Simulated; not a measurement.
Bonds to the group Y in Y-Sn(N(CH3)2)3. Isolated molecules, 0 K electronic values unless said otherwise. Each species was relaxed from one start; no search for lower structures was made at this level. In the def2 sets, heavy atoms carry core potentials. Strings in code marks are SMILES.

Calculation: the program with PBE-D3(BJ)/def2-SVP // PBE0-D3(BJ)/def2-SVP. All candidates: neutral, multiplicity 1.

```json
{
  "HOMO–LUMO gap": "3.63 eV",
  "HOMO": "-4.25 eV",
  "hole reorganisation energy (four-point)": "0.498 eV"
}
```

Q: Identify which member has these values.
(A) `C[N](C)[Sn]([c]1ccccc1)([N](C)C)[N](C)C`
(B) `C=CC[CH2][Sn]([N](C)C)([N](C)C)[N](C)C`
(C) `C=C[CH2][Sn]([N](C)C)([N](C)C)[N](C)C`
(D) `C[N](C)[Sn]([N](C)C)([N](C)C)[C](C)(C)C`

A: D, `C[N](C)[Sn]([N](C)C)([N](C)C)[C](C)(C)C`. The others give `C=CC[CH2][Sn]([N](C)C)([N](C)C)[N](C)C`: 3.42 eV, -4.31 eV, 0.551 eV; `C[N](C)[Sn]([c]1ccccc1)([N](C)C)[N](C)C`: 2.81 eV, -4.25 eV, 0.740 eV; `C=C[CH2][Sn]([N](C)C)([N](C)C)[N](C)C`: 3.16 eV, -4.23 eV, 0.713 eV
